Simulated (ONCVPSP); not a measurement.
# Before and after: ONCV potential for thorium (Th)

```
Element                 : Th (Z = 90)
Generator               : ONCVPSP 4.0.1
Type                    : optimised norm-conserving Vanderbilt (ONCV)
Functional              : PBE
Relativity              : scalar-relativistic
Frozen core             : [Xe] 4f14 5d10
Valence charge          : 12
Reference configuration : 6s2 6p6 6d2.5 7s1.5
Partial waves           : 6s+7s: rc 2.55 bohr, ncon 4, nbas 8, qcut 5.7 1/bohr, 2 projectors; 6p: rc 2.45 bohr, ncon 3, nbas 7, qcut 6.2 1/bohr, 2 projectors, debl 1.8 Ha; 6d: rc 3.90 bohr, ncon 4, nbas 8, qcut 4.9 1/bohr, 2 projectors, debl 2.1 Ha; f scattering state at 0.07 Ha: rc 3.40 bohr, ncon 4, nbas 8, qcut 3.6 1/bohr, 3 projectors, debl 2.8 Ha
Local potential         : polynomial inside 2.25 bohr (lpopt 5, dvloc0 2 Ha)
Core correction         : polynomial model core, fcfact 0.45
```

In the f channel the program set the typed energies aside and used -0.121, 2.679, 5.479 Ha.

Change: functional PBEsol; f: rc 2.45, qcut 5. In the f channel the program set the typed energies aside and used -0.123, 2.677, 5.477 Ha.

Cutoffs: the cutoffs (Ha) at which the residual kinetic energy of the hardest occupied pseudo-wave falls to 1 and 0.1 mHa per electron; they do not see the model core or the augmentation charge, which bear on the density cutoff. Errors are all-electron minus pseudo energies relative to the spin-unpolarised reference configuration.

Question: What does the change do?

Answer: The potential gets neither clearly harder nor softer (12 Ha and 14 Ha → 11 Ha and 14 Ha); the bound ghost in f disappears; the errors of the 4 common tests hardly move.

```csv
quantity,base,changed
"cutoff, loose",12 Ha,11 Ha
"cutoff, tight",14 Ha,14 Ha
loose cutoff by channel,"s 9.8 Ha, p 12 Ha, d 4.8 Ha","s 9.8 Ha, p 11 Ha, d 4.8 Ha"
bound ghosts,f,none
GHOST(+) flags under 300 eV,none,none
"error for 6s2 6p6 6d2 7s2, meV [ΔE -0.69 → -0.70 eV]",-0.2,0.0
"error for 6s2 6p6 6d2 7s1, meV [ΔE 6.20 → 6.24 eV]",-0.6,-0.7
"error for 6s2 6p6 6d2 7s0, meV [ΔE 18.38 → 18.44 eV]",-6.3,-6.8
"error for 6s1 6p6 6d2 7s2, meV [ΔE 50.15 → 50.23 eV]",-166,-165
s: phases at 2.59 bohr within 0.05 rad from the reference energy up to (Ha; the scan ends near 5),4.2,4.3
p: phases at 2.49 bohr within 0.05 rad from the reference energy up to (Ha; the scan ends near 5),to the end of the scan,to the end of the scan
d: phases at 3.96 bohr within 0.05 rad from the reference energy up to (Ha; the scan ends near 5),2.6,2.6
"rms error of d²Exc/dni dnj with the model core, mHa",0.94,0.82
```

Base: The cutoffs count occupied waves only; projector 3 of the f channel, the hardest unoccupied one, needs 43 Ha at the loose tolerance. Changed file: The cutoffs count occupied waves only; projector 2 of the f channel, the hardest unoccupied one, needs 56 Ha at the loose tolerance. A true bound ghost makes a file unfit for plane-wave use even where its test errors are small: the radial tests pick states by their node count and pass the ghost by.

Two timed runs behind this needed 5.3 s of wall time each, on one thread (processor not recorded).
